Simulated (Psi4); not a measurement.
Someone meant to run MP2/6-31G (Psi4) on H6OSi2, charge -1, doublet, at a GFN2-xTB geometry (a state made from the parent by changing its charge; the spin is typed, not shown lowest) (a gas-phase anion, which may not be bound at this level).

The Psi4 input:
```
memory 2 GB

molecule {
-1 2
Si    1.73894368   -0.33294575    0.09658050
O    -0.07549788    0.02516660   -0.01140538
Si   -1.61805527    0.30574586   -0.08713203
H     1.78034990   -0.83022606   -1.28947765
H     2.05665710    1.07749581    0.37942817
H     1.54481079   -1.27860551    1.20948455
H    -2.36498446   -0.45558463    0.94766311
H    -2.18103612   -0.07845700   -1.40741079
H    -1.92425201    1.74484309    0.11927689
}

set {
  basis 6-31g
}

energy('mp2')
print_variables()
```

The log (banner, timings and long lists left out):

```
  Density threshold  = 1.00e-08
  Integral threshold = 1.00e-12

  ==> Primary Basis <==

  Basis Set: 6-31G
    Blend: 6-31G
    Number of shells: 31
    Number of basis functions: 47
    Number of Cartesian functions: 47
    Spherical Harmonics?: false
    Max angular momentum: 1

Traceback (most recent call last):
  File "psi4", line 375, in <module>
  File "<string>", line 29, in <module>
  File "site-packages/psi4/driver/driver.py", line 533, in energy
  File "site-packages/psi4/driver/procrouting/proc.py", line 167, in select_mp2
  File "site-packages/psi4/driver/procrouting/proc.py", line 4366, in run_dfmp2
  File "site-packages/psi4/driver/procrouting/proc.py", line 1939, in scf_helper
  File "site-packages/psi4/driver/procrouting/proc.py", line 1438, in scf_wavefunction_factory

RuntimeError:
Fatal Error: RHF: RHF reference is only for singlets.
The most recent 5 function calls were:

psi::PsiException::PsiException(std::__cxx11::basic_string<char, std::char_traits<char>, std::allocator<char> >, char const*, int)

Printing out the relevant lines from the Psithon --> Python processed input file:
    H    -2.18103612   -0.07845700   -1.40741079
    H    -1.92425201    1.74484309    0.11927689
    """)
    core.IO.set_default_namespace("")
    core.set_global_option("BASIS", "6-31g")
--> energy('mp2')
    print_variables()

!----------------------------------------------------------------------------------!
!                                                                                  !
! Fatal Error: RHF: RHF reference is only for singlets.                            !
! The most recent 5 function calls were:                                           !
! psi::PsiException::PsiException(std::__cxx11::basic_string<char,                 !
!     std::char_traits<char>, std::allocator<char> >, char const*, int)            !
!                                                                                  !
!----------------------------------------------------------------------------------!
```

### Question
Find the mistake and give the fix.

### Answer
The reference was left at its restricted default for an open shell. The program stops before any SCF cycle: `Fatal Error: RHF: RHF reference is only for singlets.`. Mend: set reference uhf or uks.
```diff
   basis 6-31g
+  reference uhf
 }
```
The mended run converges to -656.26477 Eh.
